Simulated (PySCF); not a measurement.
**MdH₄⁻, singlet: molecular constants**

Method: PySCF, PBE0, basis Md Stuttgart RSC 1997 with ECP60, H def2-SVP (scalar-relativistic core potentials, no spin–orbit coupling, density fitting).

The structure is a minimum.

```xyz
5
charge -1 multiplicity 1, angstrom
Md    0.0000    0.0000    0.0000
H     1.9848   -0.1698    0.5933
H    -0.1700    1.9848   -0.5933
H    -1.9848    0.1698    0.5933
H     0.1700   -1.9848   -0.5933
```

```json
{
  "Point group": "D2",
  "Bond lengths": "Md–H 2.079 Å (×4)",
  "Bond angles": "H–Md–H 85.7° (×2), H–Md–H 103.7° (×2), H–Md–H 146.8° (×2)",
  "Principal quadrupole moments (Buckingham, traceless) about the centre of mass": "-16.64, -3.35, 19.99 D Å",
  "Rotational symmetry number": "4",
  "Principal polarisabilities": "88.9, 112.1, 166.3 bohr³",
  "Entropy at 298.15 K and 1 bar": "272.0 J/(mol K)",
  "Zero-point energy": "38.1 kJ/mol",
  "Lowest empty level": "1.46 eV",
  "Rotational constants": "2.092, 1.564, 1.054 cm⁻¹",
  "Dipole moment about the centre of mass": "0.00 D",
  "Heat capacity Cp at 298.15 K": "68.6 J/(mol K)",
  "Enthalpy at 298.15 K above 0 K": "14.85 kJ/mol",
  "Highest occupied level": "-1.10 eV"
}
```

Harmonic modes (masses in u: Md 258.098, H 1.008):
```
symmetry  ω (cm⁻¹)  IR (km/mol)     type
       a       238          0.0     bend
      b2       247         1431     bend
      b3       259          2.2     bend
      b1       569          343     bend
       a       663          0.0     bend
      b3      1047         2353  stretch
      b2      1051          375  stretch
      b1      1077         1171  stretch
       a      1215          0.0  stretch
```

In D2 the vibrations span 3a + 2b2 + 2b3 + 2b1.

Charges (e):
```json
{"atom": "Md1", "Mulliken": "0.94", "Löwdin": "0.31", "polar tensor": "1.49", "Mayer order to Md1": "–"}
{"atom": "H2,3,4,5", "Mulliken": "-0.48", "Löwdin": "-0.33", "polar tensor": "-0.62", "Mayer order to Md1": "0.70"}
```

Mulliken populations on Md1 (electrons outside its core potential): s 4.72, p 12.15, d 10.57, f 12.62.

Outer orbital energies (eV). occupied: -3.03, -2.83, -2.78, -2.72, -2.71, -1.61, -1.52, -1.10; empty: 1.46, 1.89, 1.89, 1.90.

Other isomers or separated fragments may lie lower. The lowest empty level of this anion is unbound, so it and the gap depend on the basis. At this level a triplet minimum of D2d symmetry lies 152 kJ/mol below this structure. At the minimum of this search the closed-shell solution is unstable towards spin polarisation, so a lower open-shell solution exists. The basis has no diffuse functions, which an anion would want. Spin–orbit coupling, left out here, can matter for elements this heavy.

The final relaxation and frequency run took roughly 2.3 core-minutes on a shared host.
